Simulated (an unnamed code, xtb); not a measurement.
# C4H4ClN3: which of two isomers lies lower

Structure I is `Cc1ncnc(Cl)n1`, a singlet and structure II is `Cl/C=C/c1nc[nH]n1`, a singlet. Both are isolated molecules in the gas phase, relaxed with B3LYP-D3(BJ)/def2-SVP, each in the lowest conformer that the search found.

Runs give these differences E(II) − E(I): GFN2-xTB +23.7 kcal/mol; HF/STO-3G +21.9 kcal/mol (at GFN2-xTB geometries); r2SCAN-D4/def2-SVP +19.0 kcal/mol (at GFN2-xTB geometries).

Task: Estimate E(II) − E(I) at the level CCSD(T)/def2-SVP + ΔMP2/def2-TZVPP.

Result: Calculated at CCSD(T)/def2-SVP + ΔMP2/def2-TZVPP: E(II) − E(I) = +18.3 kcal/mol, so structure I lies lower.

The same difference at several levels:

| level | geometry | E(II) − E(I) (kcal/mol) | departure from the last row (kcal/mol) | job, with rough time for the two |
| --- | --- | --- | --- | --- |
| GFN2-xTB | GFN2-xTB | +23.7 | +5.4 | optimisation |
| HF/STO-3G | GFN2-xTB | +21.9 | +3.6 | single point, 0.38 s |
| r2SCAN-D4/def2-SVP | GFN2-xTB | +19.0 | +0.7 | single point, 3.6 s |
| B3LYP-D3(BJ)/def2-SVP | B3LYP-D3(BJ)/def2-SVP | +20.2 | +1.9 | optimisation, 22 s |
| HF/def2-SVP | B3LYP-D3(BJ)/def2-SVP | +27.0 | +8.6 | part of the CCSD(T) run |
| MP2/def2-SVP | B3LYP-D3(BJ)/def2-SVP | +18.0 | −0.3 | part of the CCSD(T) run |
| CCSD(T)/def2-SVP | B3LYP-D3(BJ)/def2-SVP | +19.2 | +0.9 | single point |
| CCSD(T)/def2-SVP + ΔMP2/def2-TZVPP | B3LYP-D3(BJ)/def2-SVP | +18.3 |  | single point, 65 s |

As drawn, II has 1 C=C, 1 N∷N, 1 N–H in place of 2 C∷N, 1 C–H (∷ is an aromatic bond). Structure I has a 6-membered ring (with an aromatic ring), II a 5-membered ring (with an aromatic ring).

The levels shown agree on the order. The largest departure from CCSD(T)/def2-SVP + ΔMP2/def2-TZVPP is that of HF/def2-SVP, 8.6 kcal/mol. The last row adds to CCSD(T) the change of the MP2 difference between the two basis sets, here −0.9 kcal/mol.

With thermal terms from frequencies at re-optimised GFN2-xTB minima (ideal gas, soft modes damped towards free rotors, one conformer each, 298.15 K, 1 atm): the zero-point term adds +0.5 kcal/mol; ΔH is +18.6 and ΔG +18.9 kcal/mol.

The correlated steps freeze 12 core orbitals. Programs: unnamed code, xtb 6.7.1; the last row on 4 threads of Arm Neoverse V1 on a shared host.

Wall time of the runs with 12 atoms in the input: unnamed code (10 runs), 0.18 to 25 s each. They ran on 4 threads of Arm Neoverse V1. Each time covers all that its run computed. The machines were shared with other jobs. The unnamed code was a development build.
